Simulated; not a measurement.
W V, configuration [Kr] 4d10 4f14 5s2 5p4 5d2 6d2 (not the ground configuration). Method: scalar-relativistic Kohn-Sham, exchange-only B88, spin-polarised, spherical densities, point nucleus; open shells are filled with parallel spins first (spin-orbit coupling, left out, can overturn this in heavy ions); computed with a radial shooting solver on a logarithmic mesh with Libxc functionals.

Local quantities along the radius. ELF = 1/(1 + alpha^2) is the electron localisation function; alpha = (tau - tau_W)/tau_unif compares the Pauli kinetic energy density with that of the uniform gas (summed over spins). tau is taken from the large components.

```
   r/bohr * ELF (the largest magnitude, 0.999, reaches the edge; | marks zero)
 0.001988 |                                                      *
 0.002716 |                                                      *
 0.003681 |                                                      *
 0.004988 |                                                      *
 0.006815 |                                                      *
 0.009236 |                                                     *
  0.01252 |                                                 *
   0.0171 |                                    *
  0.02318 |                   *
  0.03141 |                    *
  0.04291 |                                  *
  0.05816 |                                        *
  0.07882 |                            *
   0.1077 |                   *
   0.1459 |                                  *
   0.1978 |                                    *
   0.2702 |              *
   0.3662 |                             *
   0.5003 |                                      *
    0.678 |                        *
   0.9189 |                   *
    1.255 |                              *
    1.701 |                 *
    2.306 |*
     3.15 |        *
    4.269 |         *
    5.786 |*
    7.904 *
```

On this mesh the ELF has minima near r = 0.027, 0.11, 0.27, 0.79, 2.3 bohr, which separate the shells, and maxima near 0.058 (0.74), 0.17 (0.72), 0.50 (0.70), 1.3 (0.56), 3.7 (0.23).

The calculation behind this took 0.31 s of wall time on one thread of Arm Neoverse V2. The host was shared, so the time is rough.
